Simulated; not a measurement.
Q: The table gives one normalised radial function P(r) = r R(r) (large component) of Pu17+ in [Xe] 4f14 5d9 (r in bohr). Method: Dirac Kohn-Sham, PBE, spin-unpolarised, spherical densities, point nucleus; open shells are shared between the two j in proportion to 2j + 1; computed with a radial shooting solver on a logarithmic mesh with Libxc functionals.

r,P
0.00156,0.0002
0.002048,0.0004
0.002666,0.0008
0.0035,0.0014
0.004557,0.0026
0.005981,0.0049
0.007851,0.0093
0.01022,0.0172
0.01342,0.0322
0.01747,0.0581
0.02293,0.1034
0.02986,0.1736
0.0392,0.2778
0.05104,0.4019
0.067,0.5164
0.08794,0.5382
0.1145,0.3751
0.1503,-0.0236
0.1957,-0.5068
0.2569,-0.7736
0.3345,-0.5029
0.4391,0.2812
0.5717,1.0649
0.7504,1.3463
0.985,1.0014
1.283,0.4706
1.684,0.1243
2.192,0.0172

Which n and l does it have? It may be an empty orbital.

A: n = 5, l = 2: the number of nodes gives n - l - 1 = 2, the rise at small r points to l (for j = l - 1/2 the large component starts as r^gamma with gamma = sqrt(l^2 - (Z/c)^2) = 1.88 and the r^(l+1) term takes over further out; the orbital of l - 1 with the same j starts with the same power, but with a larger coefficient, and does not steepen), and the extent must fit the shell. The curve is that of 5d3/2; the two j differ most near the nucleus, where j = l - 1/2 has the larger amplitude, and in heavy atoms j = l - 1/2 is also the more compact. 5d3/2: eigenvalue -414.96 eV, 2 radial nodes at r = 0.148, 0.403 bohr, <r> = 0.775 bohr, 90 % of the charge inside 1.11 bohr.

The run behind this needed 0.23 s of wall time on one thread (processor not recorded).
